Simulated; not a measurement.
Two members of one family (Series AlH2X), computed with an electronic-structure code in the gas phase. The two geometries come from different levels. Binding counts from free atoms in the multiplicity of their measured ground term, without zero-point energy. The structures are stationary points that may keep the symmetry of their start.

First: AlH2(CF3) (singlet, charge 0, PBE-D4/def2-SVP geometry).

```xyz
7

Al    0.4167    1.0931    0.0007
H     1.4377    1.4847    1.1589
H     0.0110    2.0450   -1.2117
C    -0.3480   -0.7853    0.0246
F    -0.5218   -1.3050    1.2723
F     0.5439   -1.6121   -0.6215
F    -1.5394   -0.9204   -0.6232
```

```tsv
level	HOMO (eV)	LUMO (eV)	gap (eV)	binding per atom (eV)
PBE-D4/def2-SVP	-7.05	-2.88	4.17	3.62
PBE-D4/def2-TZVP	-7.29	-2.96	4.33	3.54
r2SCAN-D4/def2-TZVP	-7.63	-2.65	4.98	3.44
B97M-V/def2-TZVP	-7.75	-2.93	4.82	3.44
PBE0-D4/def2-SVP	-8.68	-2.17	6.52	3.46
```

Second: AlH2(OMe) (singlet, charge 0, r2SCAN-D4/def2-TZVP geometry).

```xyz
8

Al   -0.6508   -1.5002   -0.4169
H    -0.4893   -2.7005    0.5990
H    -1.3971   -1.6393   -1.8041
O    -0.0032   -0.0286   -0.0121
C     0.5229    1.2090    0.3364
H    -0.0821    2.0217   -0.0802
H     1.5434    1.3120   -0.0480
H     0.5563    1.3258    1.4258
```

Estimate how these quantities change from the first to the second (second minus first).


| level | Δ HOMO (eV) | Δ LUMO (eV) | Δ gap (eV) | Δ binding per atom (eV) |
| --- | --- | --- | --- | --- |
| PBE-D4/def2-SVP | 0.97 | 1.41 | 0.44 | -0.10 |
| PBE-D4/def2-TZVP | 1.08 | 1.35 | 0.27 | -0.04 |
| r2SCAN-D4/def2-TZVP | 1.11 | 1.43 | 0.32 | 0.04 |
| B97M-V/def2-TZVP | 1.09 | 1.40 | 0.31 | 0.07 |
| PBE0-D4/def2-SVP | 1.16 | 1.48 | 0.32 | 0.01 |

Time and hardware: 18 timed runs behind this (inputs of 7 to 8 atoms) needed 0.25 to 13 s of wall time each (median 1 s), on 4 threads of Intel Xeon 6975P-C or Intel Xeon Platinum 8259CL. Among them: PBE-D4/def2-SVP single point (2 runs, 7 to 8 atoms), 0.25 to 0.6 s each; PBE-D4/def2-SVP relaxation (7 atoms), 13 s. Launch command: `dft run in.yaml --threads 4 --pin off --events-out ev --progress --plain --max-ram 3916MiB`. The times give a sense of scale, and aren't a controlled comparison. The hosts were shared, and the program was a development build.
